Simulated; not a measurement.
Values are calculated unless marked as measured or tabulated.
Initial-state core-level shifts of neutral dubnium when its valence configuration changes from [Rn] 5f14 6d3 7s2. Level of theory: scalar-relativistic Kohn-Sham, PBEsol, spin-polarised, spherical densities, point nucleus; open shells are filled with parallel spins first (spin-orbit coupling, left out, can overturn this in heavy ions) (a radial shooting solver on a logarithmic mesh with Libxc functionals). Shifts are changes of the shell-averaged eigenvalues in eV (positive: less bound).

valence                    2s       3p       5s      5d
5f14 6d3 7s1.5 7p0.5   -0.887   -0.887   -0.890  -0.889
5f14 6d3 7s0.5 7p1.5   -2.571   -2.573   -2.581  -2.578
5f13 6d3 7s2 7p1      -10.126  -10.615  -10.213  -9.617
5f14 6d2.5 7s2 7p0.5   -1.583   -1.575   -1.576  -1.583
5f14 6d2 7s2 7p1       -3.196   -3.178   -3.179  -3.194
5f14 6d3.5 7s1.5       +0.611   +0.605   +0.605  +0.612
5f14 6d4 7s1           +1.236   +1.224   +1.224  +1.238
5f13.5 6d3.5 7s2       -3.323   -3.570   -3.386  -3.093
5f13 6d3.5 7s2 7p0.5   -8.405   -8.905   -8.507  -7.906

Time and hardware: 10 timed runs behind this took 0.54 to 0.63 s of wall time each (median 0.56 s), on one thread (processor not recorded).
